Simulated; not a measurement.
The numbers below are computed, except where a source is named.
No+, configuration [Rn] 5f14 7s1.

Code: a radial shooting solver on a logarithmic mesh with Libxc functionals. Model: Dirac Kohn-Sham, PBE, spin-unpolarised, spherical densities, point nucleus.

Energy parts (eV):
| part | energy |
|---|---|
| total | -1001700.43 |
| kinetic | 1320742.86 |
| electron-nucleus | -2673758.89 |
| Hartree | 367208.79 |
| exchange-correlation | -15893.20 |

Orbitals (lengths in bohr, moments of r in powers of bohr; r(90%) holds 90 % of the orbital's charge):
orbital  occ.  eigenvalue (eV)  r(90%)
1s1/2       2        -150006.1  0.0217
2s1/2       2        -29182.98  0.0763
2p1/2       2        -28206.86  0.0654
2p3/2       4        -21706.97  0.0810
3s1/2       2        -7599.421   0.185
3p1/2       2        -7160.504   0.178
3p3/2       4        -5622.408   0.207
3d3/2       4        -4966.416   0.184
3d5/2       6        -4676.458   0.191
4s1/2       2        -2048.838   0.386
4p1/2       2        -1846.188   0.387
4p3/2       4        -1424.929   0.441
4d3/2       4        -1115.401   0.442
4d5/2       6        -1041.727   0.457
4f5/2       6        -633.8431   0.448
4f7/2       8        -613.1365   0.455
5s1/2       2        -477.9980   0.769
5p1/2       2        -393.8168   0.797
5p3/2       4        -282.9469   0.915
5d3/2       4        -162.4417    1.02
5d5/2       6        -146.2293    1.06
6s1/2       2         -70.6243    1.72
6p1/2       2         -45.6425    1.95
6p3/2       4         -29.1034    2.41
5f5/2       6         -13.9136    1.67
5f7/2       8         -11.5805    1.76
7s1/2       1          -9.8128    4.98

The highest occupied level is 7s1/2 at -9.813 eV. Summed over all electrons, <r^2> = 65.17 bohr^2, which gives a Langevin (diamagnetic) susceptibility term of -51.6 x 10^-6 cm^3/mol. For comparison, the ionisation energy in NIST's Atomic Spectra Database is 12.93 eV (theoretical). In exact Kohn-Sham theory the highest level is minus the ionisation energy, but local and semilocal functionals leave it too shallow, through self-interaction and a potential that decays too fast; potentials with the right tail come closer.

Beside tabulated values, note that spin-unpolarised runs miss the spin-polarisation part of the exchange energy of open shells.

Cost: the calculation behind this needed 0.25 s of wall time on one thread (processor not recorded).
